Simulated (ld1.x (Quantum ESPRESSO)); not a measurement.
## Building the PAW potential for zinc (LDA (PZ), scalar-relativistic).

| Quantity | Value |
| --- | --- |
| Element | Zn (Z = 30) |
| Generator | ld1.x (Quantum ESPRESSO) 7.5 |
| Type | PAW |
| Functional | LDA (PZ) |
| Relativity | scalar-relativistic |
| Frozen core | [Ne] |
| Valence charge | 20 |
| Reference configuration | 3s2 3p6 3d10 4s2 4p0 |
| Partial waves | 3s (bound): rcut 1.15, rcutus 1.25 bohr; 4s (bound): rcut 1.15, rcutus 1.25 bohr; 3p (bound): rcut 1.00, rcutus 1.15 bohr; 4p (bound, empty): rcut 1.00, rcutus 1.15 bohr; 3d (bound): rcut 1.15, rcutus 1.45 bohr; 3d channel at -0.4 Ry: rcut 1.15, rcutus 1.45 bohr |
| Local potential | all-electron potential smoothed inside 1.10 bohr (lloc = -2) |
| Core correction | Bessel-smoothed model core inside 0.75 bohr |
| Augmentation charge | BG, radius 0.70 bohr |

All-electron outer shells of the reference configuration (LDA (PZ), scalar-relativistic, ld1.x):

```
shell  level (eV)  outermost node (bohr)  outermost maximum (bohr)
   2s    -1156.18                   0.07                      0.19
   2p    -1003.46                      –                      0.15
   3s     -128.62                   0.28                      0.59
   3p      -83.26                   0.25                      0.59
   3d      -10.42                      –                      0.56
   4s       -6.23                   0.85                      2.09
   4p       -1.23                   0.92                      3.04
```

Calculated quality:

```
Cutoffs needed                            : 80 Ry and 140 Ry (the cutoffs (Ry, on a coarse ladder) from which the occupation-weighted sum of valence levels, in a spherical-Bessel basis at the reference potential, stays within 10 and 1 mRy of its value at 400 Ry)
Ghost test                                : no extra level below or beside the all-electron valence levels (s, p, d, f tested) (spherical-Bessel basis up to 400 Ry, 20 bohr box)
Configuration tests                       : 1 of 9 tests not solved or not reliable; not counted: 3s2 3p5 3d10 4s2 4p0 (pseudo-atom not self-consistent, printed error +263 meV)
Lowest eigenvalue of the overlap operator : 0.08 (s channel)
```

Generation and tests took about 4.1 s on one core of a shared server CPU.
